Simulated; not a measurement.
Program: an electronic-structure code.

Input:

```yaml
accuracy: low
crystal:
  lattice:
    - [7.08, 0.0, 0.0]
    - [-3.54, 6.13146, 0.0]
    - [0.0, 0.0, 15.9]
  atoms:
    - { symbol: Ti, position: [0.01655873, -0.0153442, 0.16626769] }
    - { symbol: Se, position: [0.31893259, 0.18178247, 0.27390656] }
    - { symbol: Se, position: [0.15666231, 0.33002438, 0.06711537] }
    - { symbol: Ti, position: [-0.02527445, 0.502726, 0.16269824] }
    - { symbol: Se, position: [0.39033533, 0.69691712, 0.29445587] }
    - { symbol: Se, position: [0.1514392, 0.79124889, 0.05646094] }
    - { symbol: Ti, position: [0.45536581, -0.03288963, 0.1799876] }
    - { symbol: Se, position: [0.82816021, 0.15321764, 0.27591707] }
    - { symbol: Se, position: [0.64563907, 0.30171451, 0.0799771] }
    - { symbol: Ti, position: [0.490995, 0.46690202, 0.16220705] }
    - { symbol: Se, position: [0.8049316, 0.64832023, 0.2732827] }
    - { symbol: Se, position: [0.64153043, 0.82091929, 0.08920012] }
    - { symbol: Ti, position: [0.02006763, 0.51166658, 0.32827042] }
basis:
  ecutwfc: 420.0
kpoints:
  mp_grid: { grid: [2, 2, 1] }
hamiltonian:
  xc: pbe
  dispersion: d3bj
scf:
  occupations: { method: fermi_dirac, width: 0.15 }
  lower_state_search: "off"
  max_iter: 68
md:
  timestep: 3
  n_steps: 25
  ensemble: nvt_nose_hoover
  temperature: 1050.0
  initial_velocities: maxwell_boltzmann
  seed: 749624
  nose_hoover: { tau: 200.0, chain_length: 1 }
  dt: 0.5
```

Launched with:

```bash
$ dft run input.yaml --threads 2 --pin off --max-ram 5120MiB --backend cpu --events-out ev --progress --plain --runs-dir out
```

**Question.** Does this input run?

**Answer.** The program refused the input.

```
Error: YAML parse error: error: line 40 column 3: unknown field `dt`, expected one of timestep, n_steps, ensemble, temperature, temperature_schedule, friction, pressure, stress_2d, fix_cell, beads, quantum_up_to, nose_hoover, initial_velocities, initial_site_velocities, seed, constraints, density_extrapolation, masses
  --> <input>:40:3
   |
38 |   seed: 749624
39 |   nose_hoover: { tau: 200.0, chain_length: 1 }
40 |   dt: 0.5
   |   ^ unknown field `dt`, expected one of timestep, n_steps, ensemble, temperature, temperature_schedule, friction, pressure, stress_2d, fix_cell, beads, quantum_up_to, nose_hoover, initial_velocities, initial_site_velocities, seed, constraints, density_extrapolation, masses
41 | checkpoint: { write: ck, compress: false, write_wavefunctions: fals…
```

The PBE-D3(BJ) dynamics run behind this (13 atoms in its input) lasted 0.03 s of wall time on 2 threads of Intel Xeon Platinum 8259CL (Skylake/Cascade Lake). The host was shared, and the program was a development build.
